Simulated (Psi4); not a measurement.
Intermolecular potential of C2H6 ··· Br2 (SMILES CC and BrBr). Monomers: optimised at B3LYP-D3(BJ) (def2-TZVP), held rigid. Orientation: a random orientation, not optimised. Only R, the distance of the centres of mass, is varied, so the lowest point isn't the relaxed dimer.

Geometry at R = 5.40 Å (first 8 atoms: monomer A):
```
10

C     -0.7540     0.0488     0.1071
C      0.7540    -0.0488    -0.1071
H     -1.2344     0.6052    -0.7002
H     -1.2144    -0.9405     0.1448
H     -0.9898     0.5578     1.0438
H      1.2344    -0.6049     0.7004
H      0.9898    -0.5581    -1.0436
H      1.2143     0.9405    -0.1451
Br     2.4128    -4.5937     3.3394
Br     3.0686    -2.4568     2.7339
```

Methods: PBE/def2-TZVP, counterpoise-corrected (Psi4); PBE-D3(BJ)/def2-TZVP, counterpoise-corrected (Psi4); SAPT0/jun-cc-pVDZ, frozen core (Psi4).

Interaction energies in kcal/mol; the last columns give the difference from SAPT0:

```csv
R / Å,PBE/def2-TZVP,PBE-D3(BJ)/def2-TZVP,SAPT0/jun-cc-pVDZ,PBE/def2-TZVP − SAPT0/jun-cc-pVDZ,PBE-D3(BJ)/def2-TZVP − SAPT0/jun-cc-pVDZ
4.84,0.39,-0.40,0.60,-0.21,-1.00
5.01,0.03,-0.66,0.11,-0.08,-0.77
5.19,-0.15,-0.74,-0.14,-0.02,-0.60
5.40,-0.22,-0.70,-0.24,0.02,-0.46
5.62,-0.22,-0.61,-0.25,0.03,-0.35
5.76,-0.20,-0.54,-0.24,0.03,-0.30
6.06,-0.15,-0.39,-0.19,0.04,-0.20
6.40,-0.09,-0.27,-0.14,0.04,-0.13
6.90,-0.04,-0.14,-0.08,0.04,-0.06
7.56,-0.01,-0.07,-0.05,0.03,-0.02
8.61,0.00,-0.02,-0.02,0.02,-0.01
9.91,0.00,-0.01,-0.01,0.01,0.00
```

PBE/def2-TZVP is furthest from SAPT0/jun-cc-pVDZ at 4.84 (-0.21 kcal/mol, below); its mean absolute difference over the points is 0.05 kcal/mol.

PBE-D3(BJ)/def2-TZVP is furthest from SAPT0/jun-cc-pVDZ at 4.84 (-1.00 kcal/mol, below); its mean absolute difference over the points is 0.33 kcal/mol.
